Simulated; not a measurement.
Species: [Ir(CO)] (charge 0, multiplicity 2).

### Question
Give a relaxed geometry from the program with PBE-D3(BJ)/def2-SVP.

### Answer
The relaxation ends at a linear Ir–C–O minimum.
Z-matrix (Å, degrees):
```
C
O 1 1.1712
Ir 1 1.7655 2 179.99
```
